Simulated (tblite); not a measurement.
C4H8FN3Si.
Geometry (GFN2-xTB, Å), atoms numbered from 1 in this order:
```
atom  x, y, z in Å
N1     2.275    2.962    0.801
C2     2.025    1.865    0.590
Si3    1.650    0.051    0.315
N4     0.900   -0.046   -1.230
C5    -0.272   -0.894   -1.191
C6    -0.852   -0.746    0.219
C7    -1.757    0.487    0.303
F8    -2.288    0.588    1.567
N9     0.286   -0.632    1.102
H10    2.836   -0.737    0.644
H11    1.395   -0.069   -2.105
H12   -0.018   -1.947   -1.369
H13   -0.995   -0.579   -1.949
H14   -1.445   -1.627    0.495
H15   -1.181    1.399    0.122
H16   -2.603    0.417   -0.388
H17    0.037   -0.481    2.065
```

Method: GFN2-xTB as coded in tblite; computed harmonic values from a numerical Hessian at the method's own geometry, unscaled. Against measured fundamentals such values can be off by several per cent, at times by over 20. Modes of hydrogen on silicon can be 10 to 20 % off. One conformer, not necessarily the lowest.

Harmonic wavenumbers (cm⁻¹): 42.7, 83.6, 96.9, 140.7, 180.0, 245.0, 310.8, 335.4, 360.2, 407.2, 460.8, 506.9, 533.3, 573.7, 625.2, 690.8, 706.4, 848.1, 868.3, 906.7, 955.0, 986.3, 1046.4, 1086.9, 1100.8, 1149.0, 1174.2, 1200.9, 1211.2, 1258.2, 1286.9, 1315.1, 1336.1, 1361.0, 1435.1, 1490.0, 2273.7, 2362.8, 2878.4, 2906.6, 2941.5, 2953.2, 2963.2, 3485.8, 3493.1.

A = 1903, B = 1059, C = 825.9 MHz; mass 145.047 u (most abundant isotopes); point group C1, symmetry number 1.

Q: What is the zero-point energy?

A: ½Σν̃ = 27287 cm⁻¹ = 78.02 kcal/mol.

Q: Give the ideal-gas entropy at 298.15 K and 1 bar in the rigid-rotor, harmonic-oscillator model (classical rotation).

A: Translation 40.85, rotation 29.65, vibration 28.71: S = 99.2 cal/(mol K).

Q: And Cp and H(298.15 K) − H(0)?

A: Cp = 38.23 cal/(mol K), of which vibrations give 30.28 (their classical limit is 45 R = 89.4); H(298.15 K) − H(0) = 6.92 kcal/mol without the zero-point energy, 4.55 from vibrations.

Q: Blend soft modes into free rotors: weight 1/[1 + (100 cm⁻¹/ν̃)⁴] for the oscillator and the rest for a rotor with moment μB/(μ + B), μ = h/(8π²ν), B = 10⁻⁴⁴ kg m². What vibrational entropy results?

A: 26.44 cal/(mol K) in place of 28.71, which changes −T·S at 298.15 K by +0.68 kcal/mol.

Q: Which modes carry the vibrational entropy at 298.15 K?

A: 42.7 cm⁻¹: 5.13; 83.6 cm⁻¹: 3.80; 96.9 cm⁻¹: 3.52; 140.7 cm⁻¹: 2.79; 180.0 cm⁻¹: 2.33; 245.0 cm⁻¹: 1.77 cal/(mol K); the other 39 give 9.38 together.

Hindered rotation and anharmonicity are outside this model. Other conformers, if any are populated, would add a mixing term that is left out. The structure is chiral; the term R ln 2 for an equal mix with its mirror image is left out.

Hardware: Intel Xeon at 2.50 GHz, one thread, no GPU, shared host with 64 logical CPUs at a one-minute load of 61. Cost: 1.6 s of wall time. This covers the Hessian and the dipole derivatives.
